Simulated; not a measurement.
Basis sets compared for W(C6H5CF3)(CO)3 (C₁₀H₅F₃O₃W). Total charge 0; singlet. Geometry PBE-D4/def2-SVP. The program on 2 threads of AMD EPYC 7R13 on a shared host and a share (18 GiB) of an NVIDIA H100 80GB HBM3; times are rough, and most runs start from earlier orbitals.

```xyz
22

W    -0.909   -0.306    0.264
C     1.338    0.315   -0.071
C     2.512    0.163    0.864
F     2.738   -1.135    1.168
F     2.320    0.843    2.016
F     3.649    0.645    0.299
C     0.537    1.504   -0.046
C    -0.519    1.692   -0.989
C    -0.840    0.634   -1.894
C    -0.042   -0.552   -1.950
C     1.011   -0.726   -1.005
H     0.756    2.281    0.698
H    -1.122    2.609   -0.967
H    -1.692    0.746   -2.578
H    -0.280   -1.351   -2.664
H     1.594   -1.657   -0.992
C    -2.856   -0.698    0.057
O    -3.993   -0.910   -0.106
C    -1.342    0.373    2.089
O    -1.556    0.810    3.150
C    -0.730   -2.110    1.097
O    -0.574   -3.170    1.560
```

In the def2 sets W takes a core potential; there is no spin–orbit coupling. Single mean-field runs in def2-TZVP are fitted with def2-universal-jkfit.

```tsv
level	functions	energy (Eh)	HOMO (eV)	LUMO (eV)	wall time
PBE-D4/def2-SVP	281	-974.9180	-5.52	-2.82	2.6 s
PBE0-D4/def2-SVP	281	-974.8474	-6.42	-2.14	3.2 s
```

Task: Estimate the rows for PBE-D4/def2-TZVP (with forces), PBE0-D4/def2-TZVP (with forces).

Result: 
| level | functions | energy (Eh) | HOMO (eV) | LUMO (eV) | wall time |
| --- | --- | --- | --- | --- | --- |
| PBE-D4/def2-TZVP (with forces) | 566 | -975.9746 | -5.58 | -2.92 | 6 s |
| PBE0-D4/def2-TZVP (with forces) | 566 | -975.9052 | -6.43 | -2.17 | 4.5 s |
